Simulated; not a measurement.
`F[SiH]1C[Se]1` + H₂ → `C1[SiH2][Se]1` + H–F at 600 K and 1 bar (hydrogenolysis of the Si–F bond).

Gas-phase electronic energies from the program, PBE0-D4/def2-TZVP geometries. CBS: MP2 limit from def2 TZ/QZ plus the TZ coupled-cluster correction, frozen cores. This one scheme is used for every species. For Se outer-core shells are correlated without core-valence functions, which leaves a few kJ/mol of doubt a bond. Scalar relativity is left out up to krypton.

```json
{"species": "`F[SiH]1C[Se]1`", "CCSD(T)/CBS energy (Eh)": "-2829.49933", "H − E (kJ/mol)": "147.9", "S (J/(mol·K))": "377.8"}
{"species": "H₂", "CCSD(T)/CBS energy (Eh)": "-1.17544", "H − E (kJ/mol)": "43.9", "S (J/(mol·K))": "150.8"}
{"species": "`C1[SiH2][Se]1`", "CCSD(T)/CBS energy (Eh)": "-2730.23745", "H − E (kJ/mol)": "156.4", "S (J/(mol·K))": "351.2"}
{"species": "H–F", "CCSD(T)/CBS energy (Eh)": "-100.39570", "H − E (kJ/mol)": "42.3", "S (J/(mol·K))": "194.0"}
```

H − E and S are ideal-gas, rigid-rotor, harmonic terms from PBE0-D4/def2-TZVP, for one conformer and one mirror image of each species. For small species the MP2-based limit differs from directly extrapolated CCSD(T) by up to some mEh (0.8 for H₂); such offsets cancel only in part. 1 Eh = 2625.50 kJ/mol, R = 8.31446 J/(mol·K).

Question: By hand: ΔE, ΔH, ΔS and ΔG.

Answer: ΔE = (-2730.23745) + (-100.39570) − (-2829.49933) − (-1.17544) = 0.04162 Eh = 109.3 kJ/mol. Δ(H − E) = 156.4 + 42.3 − 147.9 − 43.9 = 6.9, so ΔH = 116.2 kJ/mol. ΔS = 351.2 + 194.0 − 377.8 − 150.8 = 16.6 J/(mol·K). ΔG = 116.2 − 600 × (16.6)/1000 = 106.2 kJ/mol.

Question: By hand: the equilibrium constant, and the temperature at which ΔG would vanish if ΔH and ΔS stayed fixed.

Answer: log₁₀ K = −ΔG/(RT ln 10) = -9.2. ΔG = 0 at ΔH/ΔS = 7000 K, far beyond where these terms or the molecules hold.

ΔH outweighs TΔS. A doubt of 5 kJ/mol in ΔE shifts log₁₀ K by 0.4 here. Other conformers and mirror images would add mixing entropy, several J/(mol·K) or more a flexible species. These are equilibria of isolated gas molecules and say nothing of rates. Largest T1 diagnostic: 0.011 (customary marks: 0.02 for closed shells, 0.045 for open ones).

Wall times of runs on species here (2 to 7 atoms): PBE0-D4/def2-TZVP relaxation (4 runs), 0.15 to 40 s each; PBE0-D4/def2-TZVP vibrational analysis (4 runs), 0.15 s to 2.2 min each. They ran on 2 threads of Arm Neoverse V1 (where recorded). Some hosts were shared, so the times are rough. The program was a development build.
